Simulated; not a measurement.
Question: These are the eigenvalues of the occupied orbitals of an atom or ion with whole-number occupations (Ry). Method: Dirac Kohn-Sham, Wu-Cohen GGA, spin-unpolarised, spherical densities, finite nucleus; Fermi nuclear charge, rms radius of each element as measured or else 0.836 A^(1/3) + 0.57 fm; computed with a radial shooting solver on a logarithmic mesh with Libxc functionals.

1s1/2: -12751.43
2s1/2: -2546.826
2p1/2: -2477.398
2p3/2: -1828.237
3s1/2: -676.4938
3p1/2: -642.8588
3p3/2: -487.2460
3d3/2: -434.3404
3d5/2: -406.5351
4s1/2: -190.3673
4p1/2: -174.1194
4p3/2: -130.4548
4d3/2: -105.0250
4d5/2: -97.70370
4f5/2: -64.24926
4f7/2: -62.12972
5s1/2: -48.89471
5p1/2: -41.80005
5p3/2: -29.68725
5d3/2: -19.32770
5d5/2: -17.57964
6s1/2: -9.96361
6p1/2: -7.56886
5f5/2: -5.63537
5f7/2: -5.30420
6p3/2: -5.29058
6d3/2: -2.61637
7s1/2: -2.45750
6d5/2: -2.43196

Which element is it, and in what charge state? The configuration may be excited. Open shells, if any, are shared by 2j + 1.

Answer: Z = 108, hassium, charge +3: Hs3+ in [Rn] 5f14 6d4 7s1. The list shows which subshells hold electrons but not how many an open one holds; the 1s level, -6375.7 hartree, gives Z - s = 112.9 by -(Z - s)^2/2, which with screening and relativity narrows Z to a few neighbours, and the depths of the outer levels then fix element, charge and occupations together.

The calculation behind this needed 0.21 s of wall time on one thread of AMD EPYC 7R43. The host was shared with other jobs.
